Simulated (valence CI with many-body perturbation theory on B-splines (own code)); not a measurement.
# Es⁶⁸⁺: fill in the table

Method: valence CI with perturbative core correlation (CI+MBPT): three valence electrons over a frozen Dirac-Fock core [Ar] 3d10, radial functions for each j: 11 s, 11 p, 9 d, 7 f, 5 g, 2 h, 1 i, with the one-electron correlation potential Σ1 (screened to all orders), the two-electron term Σ2, the three-electron term Σ3, Breit, model QED; selected single and double excitations, second order for the rest (own B-spline code, finite nucleus).

The last digits are not significant, and no measured levels were compared; by estimate large intervals hold to a few tenths of a per cent, small ones and those within an open d or f shell to about a per cent.

| Level | E (eV) |
| --- | --- |
| (4s^2 4p1/2) J=1/2 | 0.00 |
| (4s 4p1/2^2) J=1/2 | 169.82 |
| (4s^2 4p3/2) J=3/2 | 473.41 |
| (4s 4p1/2 4p3/2) J=3/2 [a] | ? |
| (4s 4p1/2 4p3/2) J=5/2 | 634.71 |
| (4s 4p1/2 4p3/2) J=3/2 [b] | ? |
| (4s 4p1/2 4p3/2) J=1/2 | 654.70 |
| (4s^2 4d3/2) J=3/2 | 729.25 |
| (4s^2 4d5/2) J=5/2 | ? |
| (4p1/2^2 4p3/2) J=3/2 | 820.72 |
| (4s 4p1/2 4d3/2) J=3/2 [a] | 864.05 |
| (4s 4p1/2 4d3/2) J=5/2 | 876.97 |
| (4s 4p1/2 4d3/2) J=1/2 | ? |
| (4s 4p1/2 4d3/2) J=3/2 [b] | 900.58 |
| (4s 4p1/2 4d5/2) J=5/2 [a] | 969.93 |
| (4s 4p1/2 4d5/2) J=7/2 | 980.37 |
| (4s 4p1/2 4d5/2) J=5/2 [b] | ? |
| (4s 4p1/2 4d5/2) J=3/2 | ? |
| (4p1/2^2 4d3/2) J=3/2 | 1058.60 |
| (4s^2 4f5/2) J=5/2 | 1079.27 |

Levels are named by their leading jj configuration (3d3/2^4 stands for four electrons in 3d with j = 3/2), which in mixed levels can hold well under half, so a name can repeat and another be missing. Letters in brackets count levels of one name in rising energy.

Task: The levels stand in rising order. What does the calculation give for the missing energies?

Result: (4s 4p1/2 4p3/2) J=3/2 [a] 621.22; (4s 4p1/2 4p3/2) J=3/2 [b] 652.00; (4s^2 4d5/2) J=5/2 820.27; (4s 4p1/2 4d3/2) J=1/2 896.66; (4s 4p1/2 4d5/2) J=5/2 [b] 989.23; (4s 4p1/2 4d5/2) J=3/2 991.59.

Timing: the run behind this needed 2.1 min (wall time) on one thread of Arm Neoverse V1. The host was shared with other jobs.
